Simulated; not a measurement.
Correlation energies from several functionals, in hartree. Species: As [Ar] 3d10 4s2 4p3; No37+ [Kr] 4d10 4f14 5s2 5p3; Re [Xe] 4f14 5d5 6s2; Li [He] 2s1. Method: non-relativistic Kohn-Sham, LDA (Slater exchange, Perdew-Wang correlation), spin-polarised, spherical densities, point nucleus; computed with a radial shooting solver on a logarithmic mesh with Libxc functionals. Every spin shell is full or empty, so the densities are truly spherical. Functionals are evaluated on that one density, not self-consistently.

| functional | As | No37+ | Re | Li |
|---|---|---|---|---|
| PW92 | -2.9269 | -8.0212 | -7.6682 | -0.15016 |
| VWN5 | -2.9410 | -8.0491 | -7.7004 | -0.15083 |
| PZ | -2.9213 | -8.0392 | -7.6681 | -0.14953 |
| Chachiyo | -2.8819 | -7.9606 | -7.5778 | -0.14699 |
| LYP | -1.5572 | -3.8033 | -3.9935 | -0.053743 |
| P86 | -1.7715 | -5.0841 | -5.0391 | -0.052176 |
| AM05 | -2.7017 | -7.5804 | -7.2160 | -0.13110 |
| OP (B88) | -1.4966 | -3.7461 | -3.9002 | -0.061758 |
| TPSS | -1.5596 | -4.3743 | -4.4719 | -0.048941 |
| revTPSS | -1.5848 | -4.3959 | -4.5131 | -0.052013 |
| B95 | -1.8586 | -5.8799 | -5.5429 | -0.053623 |

Time and hardware: 4 timed runs behind this took 0.12 to 0.43 s of wall time each, on one thread (processor not recorded).
